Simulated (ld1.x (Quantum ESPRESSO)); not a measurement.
# PBE PAW dataset for Np, fully relativistic all-electron reference.

```json
{
  "Element": "Np (Z = 93)",
  "Generator": "ld1.x (Quantum ESPRESSO) 7.5",
  "Type": "PAW",
  "Functional": "PBE",
  "Relativity": "fully relativistic",
  "Frozen core": "[Xe] 4f14 5d10",
  "Valence charge": "15",
  "Reference configuration": "5f4 6s2 6p6 6d1 7s1.75 7p0.25",
  "Partial waves": "6s (bound): rcut 1.80, rcutus 2.10 bohr; 7s (bound): rcut 1.80, rcutus 2.10 bohr; 6p (bound): rcut 2.35, rcutus 3.25 bohr; 7p (bound): rcut 2.35, rcutus 3.25 bohr; 6d (bound): rcut 2.75, rcutus 3.30 bohr; 6d channel at 0.15 Ry: rcut 2.75, rcutus 3.30 bohr; 5f (bound): rcut 1.60, rcutus 2.00 bohr; 5f channel at 0.5 Ry: rcut 1.60, rcutus 2.00 bohr",
  "Local potential": "all-electron potential smoothed inside 2.65 bohr (lloc = -1)",
  "Core correction": "Bessel-smoothed model core inside 1.70 bohr",
  "Augmentation charge": "BESSEL, radius 1.15 bohr"
}
```

Open shells are filled in proportion to 2j + 1 (rel_dist='average').

All-electron outer shells of the reference configuration (PBE, scalar-relativistic, ld1.x):

```tsv
shell	level (eV)	outermost node (bohr)	outermost maximum (bohr)
5p	-217.73	0.40	0.69
5d	-105.03	0.42	0.78
6s	-50.34	0.76	1.32
6p	-24.37	0.87	1.58
5f	-4.64	0.43	1.02
7s	-4.54	1.71	3.42
6d	-2.56	1.05	2.35
7p	-1.32	2.17	4.92
```

Calculated quality:

| Property | Result |
| --- | --- |
| Configuration tests | test run stopped at test 4 of 7 (negative rho) |

The ghost test of this file was not conclusive.

Generation and tests took about 4 s on one core of a shared server CPU.
